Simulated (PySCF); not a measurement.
Intended: COS, singlet, geometry from GFN2-xTB, CCSD/def2-SVP in PySCF.

Here is a job for PySCF.
```python
from pyscf import gto, scf, cc

mol = gto.Mole()
mol.atom = '''
    O    -0.000000   -0.000000   -1.666869
    C    -0.000000   -0.000000   -0.512825
    S     0.000000    0.000000    1.025744
'''
mol.basis = 'def2-vsp'
mol.charge = 0
mol.spin = 0
mol.verbose = 4
mol.build()

mf = scf.RHF(mol)
mf.kernel()

mycc = cc.CCSD(mf)
mycc.kernel()
print('E(CCSD) = %.10f' % mycc.e_tot)
mf.analyze()
```

The log (banner, timings and long lists left out):

```
Traceback (most recent call last):
  File "site-packages/pyscf/gto/basis/__init__.py", line 695, in load
  File "site-packages/basis_set_exchange/api.py", line 213, in get_basis
  File "site-packages/basis_set_exchange/api.py", line 84, in _get_basis_metadata
KeyError: 'Basis set def2-vsp does not exist'

During handling of the above exception, another exception occurred:

Traceback (most recent call last):
  File "input.py", line 13, in <module>
  File "site-packages/pyscf/gto/mole.py", line 2563, in build
  File "site-packages/pyscf/gto/mole.py", line 458, in format_basis
  File "site-packages/pyscf/gto/mole.py", line 493, in converter
  File "site-packages/pyscf/gto/mole.py", line 486, in load
  File "site-packages/pyscf/gto/basis/__init__.py", line 698, in load
pyscf.lib.exceptions.BasisNotFoundError: def2-vsp
```

Task: Find the mistake and give the fix.

Result: The basis name is misspelt as def2-vsp. The program stops before any SCF cycle: `pyscf.lib.exceptions.BasisNotFoundError: def2-vsp`. Mend: type def2-SVP.
```diff
 '''
-mol.basis = 'def2-vsp'
+mol.basis = 'def2-svp'
 mol.charge = 0
```
The mended run converges to -510.51284 Eh.
